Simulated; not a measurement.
Reactions of BFH6OSi2 (`B[SiH2]O[SiH2]F`).

Program: an electronic-structure code. Geometries: PBE0-D4/def2-TZVP. ΔE: electronic, gas phase. CCSD(T)/CBS adds triple-zeta CCSD(T) − MP2 to the extrapolated MP2 energy (def2 sets, frozen cores). This one scheme is used for every species, atoms too. Double bonds are as drawn, so ΔE can hold a change between cis and trans. DFT in def2-TZVPP. B3LYP here is the variant with VWN-RPA as its local correlation; programs differ in this. Open shells (•) are unrestricted, without spin–orbit coupling. Spin–orbit coupling would lower the free atoms: a little for B, F, O, Si. One conformer a species, not always the lowest.

| reaction | ωB97M-V (eV) | PBE-D4 (eV) | B3LYP-D4 (eV) |
| --- | --- | --- | --- |
| `B[SiH2]O[SiH2]F` + H₂O → `O[SiH2]O[SiH2]F` + BH₃ | -1.38 | -1.13 | -1.34 |
| `B[SiH2]O[SiH2]F` → `B[SiH2]O` + `F[SiH]` | 3.38 | 3.28 | 3.42 |
| `B[SiH2]O[SiH2]F` + H₂ → `F[SiH3]` + `B[SiH2]O` | 1.17 | 1.08 | 1.20 |
| `B[SiH2]O[SiH2]F` + `N[SiH2]F` → `B[SiH2]N[SiH2]F` + `O[SiH2]F` | 0.53 | 0.46 | 0.62 |
| `B[SiH2]O[SiH2]F` + `B/C(O)=C(/O)[SiH3]` → `O[SiH2]O[SiH2]F` + `B/C(O)=C(/B)[SiH3]` | -2.12 | -1.87 | -2.08 |
| `B[SiH2]O[SiH2]F` → `OB(F)[SiH2][SiH3]` | 0.36 | -0.11 | 0.34 |
| `B[SiH2]O[SiH2]F` + `BO` → `BO[SiH2]B` + `O[SiH2]F` | 0.23 | 0.22 | 0.24 |
| `B[SiH2]O[SiH2]F` + SiH₄ → `F[SiH2]O[SiH2][SiH3]` + BH₃ | -0.11 | -0.15 | -0.14 |
| `B[SiH2]O[SiH2]F` + `CB[SiH2]SC` → `BS[SiH2]BC` + `C[SiH2]O[SiH2]F` | -1.91 | -1.87 | -1.87 |
| `B[SiH2]O[SiH2]F` → B• + F• + 6 H• + O• + 2 Si• | 40.14 | 39.87 | 40.01 |

Problem. Give the CCSD(T)/CBS values in the same order. (Estimate.)

Solution. The calculation gave: -1.34, 3.49, 1.20, 0.58, -2.15, 0.44, 0.23, -0.13, -1.89, 40.17 eV.

Largest T1 diagnostic: 0.015, for `F[SiH]`.

Wall times of runs on species here (2 to 14 atoms): PBE-D4/def2-TZVPP single point (21 runs), 0.1 to 5.5 s each; B3LYP-D4/def2-TZVPP single point (21 runs), 0.1 to 11 s each; PBE0-D4/def2-TZVP relaxation (21 runs), 0.15 s to 4 min each; CCSD(T)/def2-TZVPP single point (21 runs), 0.1 s to 16 min each. They ran on 2 to 4 threads of various Arm Neoverse and Intel Xeon processors (where recorded). Some hosts were shared, and the program was a development build.
